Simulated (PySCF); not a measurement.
**Telling isomers of C5H10OSi2 apart by NMR**

Rapidly exchanging positions averaged, non-relativistic Hamiltonian, single conformer, no solvent. Shielding tensors at PBE0/pcSseg-1 (GIAO); GFN2-xTB structure; PySCF 2.14.

δ = σ(ref) − σ, references computed at the same level: $^{1}$H (σ = 31.72 ppm) and $^{13}$C (σ = 186.93 ppm) vs TMS. Where no couplings were computed, multiplicities follow the n + 1 count of equivalent neighbours, and m marks all less simple cases (inequivalent or close neighbours, rings, F or P nearby). Shifts are as computed. Against solution values, carbons near 30 ppm lie about +3 ppm off and those near 130 ppm about +5 ppm. Of 1211 compounds with measured shifts, 218 miss one by over three times the rms of a fit or turn the order of signals round; such compounds aren't used in these exercises. OH and NH positions are gas-phase values without hydrogen bonding to other molecules.

(1) Tabulate the signals of `O=C1CC=C([SiH2][SiH3])C1`, `C#C[SiH2][Si@H]1C[C@H](O)C1` and their relative energies.

(2) What is the quickest way to tell O=C1CC=C([SiH2][SiH3])C1 from C#C[SiH2][Si@H]1C[C@H](O)C1?

## Answers

(1) 
| SMILES | carbon types | δC | δH | E rel. (kcal/mol) |
| --- | --- | --- | --- | --- |
| O=C1CC=C([SiH2][SiH3])C1 | 2×C 1×CH 2×CH2 | 221.3, 150.3, 142.6, 49.9, 48.0 | 6.73 (t, 1H), 4.35 (q, 2H), 3.48 (t, 3H), 2.98 (m, 2H), 2.91 (s, 2H) | 0.0 |
| C#C[SiH2][Si@H]1C[C@H](O)C1 | 1×C 2×CH 2×CH2 | 106.1, 84.4, 70.7, 22.7 | 4.93 (m, 1H), 4.78 (m, 1H), 4.34 (m, 2H), 1.97 (m, 2H), 1.96 (t, 1H), 1.83 (m, 2H), 0.79 (br s, 1H) | 37.4 |

Energies are electronic energies at PBE0/pcSseg-1 on these geometries, without zero-point or thermal terms, each for the one conformer computed, which needn't be the lowest.

(2) Count the carbon signals: 5 against 4. The first has a ketone carbonyl carbon (C) at 221.3 ppm, the second an sp3 CH bonded to O at 70.7 ppm. Their most deshielded carbons lie at 221.3 and 106.1 ppm. In the proton spectra the most deshielded non-exchanging signals are 6.73 (t, 1H) and 4.93 (m, 1H).

Cost: of two timed runs behind this (PBE0/pcSseg-1 NMR shielding; inputs of 18 atoms), the shorter took 34 s of wall time and the longer 55 s, on one thread of Arm Neoverse N1 or Arm Neoverse V1. The hosts were shared with other jobs.
